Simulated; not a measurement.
The numbers below are computed, except where a source is named.
Db-, 106 electrons, occupied as [Rn] 5f14 6d4 7s2. Level of theory: scalar-relativistic Kohn-Sham, r2SCAN, spin-polarised, spherical densities, finite nucleus; open shells are filled with parallel spins first (spin-orbit coupling, left out, can overturn this in heavy ions); meta-GGA in the generalised Kohn-Sham scheme; Fermi nuclear charge, rms radius 5.96 fm (estimated from 0.836 A^(1/3) + 0.57 fm); hard spherical wall at 3.5 bohr (a radial shooting solver on a logarithmic mesh with Libxc functionals).

Radial electron density D(r) = 4 pi r^2 rho(r):

r (bohr)  D(r) (e/bohr)  spin D(r)
0.001119          51.91  -0.000116
0.001292          60.30  -0.000134
0.001481          69.06  -0.000153
0.00171           79.19  -0.000175
0.001975          90.09  -0.000200
0.002263          100.9  -0.000225
0.002613          112.6  -0.000255
0.002994          123.6  -0.000286
0.003457          134.6  -0.000325
0.003993          144.4  -0.000374
0.004575          151.9  -0.000433
0.005283          157.4  -0.000517
0.006101          159.9  -0.000637
0.00699           159.3  -0.000795
0.008073          155.6   -0.00103
0.009323          149.7   -0.00134
0.01068           143.5   -0.00171
0.01234           138.2   -0.00215
0.01425           136.8   -0.00254
0.01632           141.0   -0.00267
0.01885           152.1   -0.00216
0.02177           169.4  -0.000343
0.02494           188.3    0.00342
0.0288            205.8     0.0107
0.03327           215.0     0.0226
0.03811           212.6     0.0387
0.04401           199.3     0.0605
0.05043           182.9     0.0832
0.05824           171.2      0.104
0.06726           173.6      0.114
0.07705           188.5      0.106
0.08899           206.8     0.0734
0.1028            212.0     0.0240
0.1177            196.8    -0.0198
0.136             167.2    -0.0347
0.157             143.7    0.00308
0.1799            141.2     0.0784
0.2078            154.4      0.152
0.24              162.0      0.159
0.2749            147.8     0.0909
0.3175            113.6    0.00564
0.3667            79.78     0.0153
0.4201            63.06      0.152
0.4852            60.67      0.338
0.5603            61.72      0.370
0.642             57.37      0.182
0.7414            47.26    -0.0996
0.8494            36.77     -0.183
0.9809            27.70      0.135
1.133             20.97      0.860
1.298             16.06       1.71
1.499             12.02       2.49
1.731             9.096       2.89
1.983             7.109       2.82
2.29              5.261       2.27
2.645             3.154       1.36
3.031             1.090      0.455

D(r) has 5 maxima, at r = 0.00635, 0.0346, 0.0995, 0.236, 0.547 bohr, and minima at 0.0138, 0.0611, 0.170, 0.462 bohr, inside which lie 1.80, 10.60, 30.19, 62.88 electrons.

Time and hardware: the calculation behind this needed 0.42 s on one thread (processor not recorded).
